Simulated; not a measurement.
Basis sets compared for cis-Cu(tfac)2 (C₁₀H₈CuF₆O₄). Charge 0, multiplicity 2. Geometry PBE-D4/def2-SVP. The program on 2 threads of AMD EPYC 7R13 on a shared host and a share (18 GiB) of an NVIDIA H100 80GB HBM3; times are rough, and most runs start from earlier orbitals.

```xyz
29

C    -2.470    0.894   -1.217
C    -3.701    1.765   -1.116
C    -2.274    0.085   -2.364
C    -1.155   -0.745   -2.526
C    -1.087   -1.567   -3.838
C     1.148    0.769    2.544
C     1.028    1.602    3.800
C     2.270   -0.078    2.368
C     2.444   -0.882    1.231
C     3.726   -1.752    1.189
Cu    0.007   -0.015   -0.007
F    -1.095   -0.739   -4.910
F    -2.169   -2.375   -3.941
F     0.013   -2.323   -3.894
F     3.759   -2.589    2.253
F     4.827   -0.967    1.255
F     3.793   -2.484    0.073
O    -1.672    0.959   -0.222
O    -0.178   -0.918   -1.733
O     0.189    0.897    1.710
O     1.686   -0.994    0.218
H    -3.389    2.824   -1.013
H    -4.255    1.507   -0.192
H    -4.370    1.662   -1.990
H    -3.028    0.107   -3.162
H     0.095    1.326    4.331
H     0.929    2.670    3.520
H     1.890    1.475    4.480
H     3.037   -0.111    3.152
```

Single mean-field runs in def2-TZVP are fitted with def2-universal-jkfit. Another isomer (doublet) lies 0.05 eV lower at PBE-D4/def2-SVP; other spin states weren't run for this one.

Binding counts from free atoms (C triplet, Cu doublet, F doublet, O triplet, H doublet) in the same basis, without a counterpoise term.

| level | functions | energy (Eh) | HOMO (eV) | LUMO (eV) | binding per atom (eV) | wall time |
| --- | --- | --- | --- | --- | --- | --- |
| PBE-D4/def2-SVP | 351 | -2923.7077 | -5.37 | -4.44 | 5.01 | 17 s |
| PBE0-D4/def2-SVP | 351 | -2923.7085 | -7.16 | -3.28 | 4.80 | 16 s |

Task: Estimate the rows for PBE-D4/def2-TZVP (with forces), PBE0-D4/def2-TZVP.

Result: 
```json
{"level": "PBE-D4/def2-TZVP (with forces)", "functions": "713", "energy (Eh)": "-2925.4409", "HOMO (eV)": "-5.51", "LUMO (eV)": "-4.54", "binding per atom (eV)": "4.87", "wall time": "17 s"}
{"level": "PBE0-D4/def2-TZVP", "functions": "713", "energy (Eh)": "-2925.4298", "HOMO (eV)": "-7.24", "LUMO (eV)": "-3.13", "binding per atom (eV)": "4.68", "wall time": "14 s"}
```
